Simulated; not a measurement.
Results of a calculation; reference values are marked as such.
The rutherfordium ion Rf3+, 101 electrons, occupied as [Rn] 5f14 7s1.

Code: a radial shooting solver on a logarithmic mesh with Libxc functionals. Model: Dirac Kohn-Sham, PBE, spin-unpolarised, spherical densities, point nucleus.

Energy parts (eV):
part                       energy
total                 -1055185.52
kinetic                1416114.19
electron-nucleus      -2837135.74
Hartree                 382328.16
exchange-correlation    -16492.13

Orbitals (lengths in bohr, moments of r in powers of bohr; <r^-3> diverges for s and p1/2; r(max) is where P^2 peaks):
orbital  occ.  eigenvalue (eV)    r(max)      <r>  <r^-3>
1s1/2       2        -157813.5  0.006307  0.01119       -
2s1/2       2        -30982.32   0.03963  0.04609       -
2p1/2       2        -29958.82   0.02710  0.03659       -
2p3/2       4        -22748.29   0.03777  0.04864   55700
3s1/2       2        -8133.507    0.1130   0.1211       -
3p1/2       2        -7674.757    0.1038   0.1129       -
3p3/2       4        -5960.400    0.1247   0.1344   14600
3d3/2       4        -5283.506   0.09488   0.1151    2630
3d5/2       6        -4966.136    0.1002   0.1211    1863
4s1/2       2        -2236.565    0.2505   0.2607       -
4p1/2       2        -2023.986    0.2456   0.2574       -
4p3/2       4        -1550.450    0.2846   0.2977    4121
4d3/2       4        -1228.930    0.2708   0.2904   715.3
4d5/2       6        -1147.285    0.2813   0.3016   490.5
4f5/2       6        -723.7339    0.2329   0.2827   129.6
4f7/2       8        -700.5370    0.2374   0.2880   119.0
5s1/2       2        -551.0770    0.5055   0.5250       -
5p1/2       2        -461.7795    0.5144   0.5390       -
5p3/2       4        -334.9537    0.5906   0.6225    1095
5d3/2       4        -207.8285    0.6198   0.6733   165.5
5d5/2       6        -189.3797    0.6429   0.7009   110.9
5f5/2       6         -47.0900    0.7354   0.9225   17.60
5f7/2       8         -44.0893    0.7511   0.9502   15.67
6s1/2       2        -105.4277     1.046    1.138       -
6p1/2       2         -77.6940     1.124    1.251       -
6p3/2       4         -56.6796     1.336    1.504   168.5
7s1/2       1         -28.0043     2.468    2.706       -

The highest occupied level is 7s1/2 at -28.004 eV. The density falls to 0.001 e/bohr^3 at r = 3.81 bohr. For comparison, the ionisation energy in NIST's Atomic Spectra Database is 31.87 eV (theoretical). In exact Kohn-Sham theory the highest level is minus the ionisation energy, but local and semilocal functionals leave it too shallow, through self-interaction and a potential that decays too fast; potentials with the right tail come closer.

Beside tabulated values, note that spin-unpolarised runs miss the spin-polarisation part of the exchange energy of open shells.

Time and hardware: the calculation behind this took 2.9 s of wall time on one thread (processor not recorded).
